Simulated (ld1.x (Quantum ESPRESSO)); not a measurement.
## How hard is this At (Z = 85) TM semilocal potential?

- Element: At
- Generator: ld1.x (Quantum ESPRESSO) 7.5
- Type: norm-conserving Troullier–Martins (semilocal form)
- Functional: LDA (PZ)
- Relativity: scalar-relativistic
- Frozen core: [Xe] 4f14 5d10
- Valence charge: 7
- Reference configuration: 6s2 6p4.5 (charge +0.5)
- Partial waves: 6s (bound): rc 1.60 bohr; 6d channel at -0.15 Ry: rc 1.40 bohr; 6p (bound): rc 1.75 bohr
- Local potential: the p channel
- Core correction: none

The pseudo-atom Hamiltonian at the reference potential is diagonalised in spherical Bessel functions j_l(qr) that vanish at 20 bohr, with q² up to the cutoff. All-electron valence levels (Ry): 6s -1.7488, 6p -0.7834.

**Question.** How do the lowest levels (Ry) of each channel move with the cutoff, and are there ghosts?

**Answer.**

```json
{"cutoff (Ry)": "8", "s #1": "-1.6635", "s #2": "-0.2073", "d #1": "-0.0418", "d #2": "0.0425", "p #1": "-0.7370", "p #2": "-0.0813", "Σ f·Δε (mRy)": "379.4"}
{"cutoff (Ry)": "18", "s #1": "-1.7222", "s #2": "-0.2167", "d #1": "-0.0525", "d #2": "0.0324", "p #1": "-0.7500", "p #2": "-0.0823", "Σ f·Δε (mRy)": "203.2"}
{"cutoff (Ry)": "35", "s #1": "-1.7459", "s #2": "-0.2195", "d #1": "-0.0623", "d #2": "0.0255", "p #1": "-0.7810", "p #2": "-0.0857", "Σ f·Δε (mRy)": "16.5"}
{"cutoff (Ry)": "50", "s #1": "-1.7470", "s #2": "-0.2196", "d #1": "-0.0642", "d #2": "0.0244", "p #1": "-0.7822", "p #2": "-0.0859", "Σ f·Δε (mRy)": "9.0"}
{"cutoff (Ry)": "80", "s #1": "-1.7485", "s #2": "-0.2198", "d #1": "-0.0678", "d #2": "0.0224", "p #1": "-0.7831", "p #2": "-0.0860", "Σ f·Δε (mRy)": "2.0"}
{"cutoff (Ry)": "120", "s #1": "-1.7488", "s #2": "-0.2198", "d #1": "-0.0697", "d #2": "0.0214", "p #1": "-0.7833", "p #2": "-0.0860", "Σ f·Δε (mRy)": "0.5"}
{"cutoff (Ry)": "400", "s #1": "-1.7489", "s #2": "-0.2198", "d #1": "-0.0707", "d #2": "0.0209", "p #1": "-0.7834", "p #2": "-0.0860", "Σ f·Δε (mRy)": "0.0"}
```

Result: no extra level below or beside the all-electron valence levels (s, d, p tested); the semilocal form is local in each channel, so this says nothing of the separable form that plane-wave codes build from it; 10 mRy is reached at 50 Ry and 1 mRy at 100 Ry.

Timing: the run behind this took 2.9 s of wall time on one thread (processor not recorded).
